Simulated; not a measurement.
(1) Predict a relaxed structure of Ag(CO)(SeMe) (C₂H₃AgOSe), charge 0, singlet, at PBE-D4/def2-SVP.

## Answers

(1) 
| atom | x (Å) | y (Å) | z (Å) |
| --- | --- | --- | --- |
| Ag1 | 1.0360 | 0.0880 | 1.1478 |
| C2 | 2.9266 | -0.5110 | 1.4345 |
| O3 | 4.0097 | -0.8658 | 1.5675 |
| Se4 | -1.2419 | 0.8332 | 0.8491 |
| C5 | -1.6135 | 0.1957 | -0.9935 |
| H6 | -0.9230 | 0.6586 | -1.7216 |
| H7 | -2.6486 | 0.5069 | -1.2298 |
| H8 | -1.5454 | -0.9057 | -1.0541 |
The metal has 2 neighbours: C 2.00 Å, Se 2.42 Å. This is one stationary point.

In the def2 sets Ag takes a core potential; there is no spin–orbit coupling. The relaxation made no stability test and no search for a lower SCF solution.

The PBE-D4/def2-SVP relaxation behind this (8 atoms in its input) took 23 s (wall time) on 4 threads of Arm Neoverse V1. The host was shared with other jobs. The program was a development build.
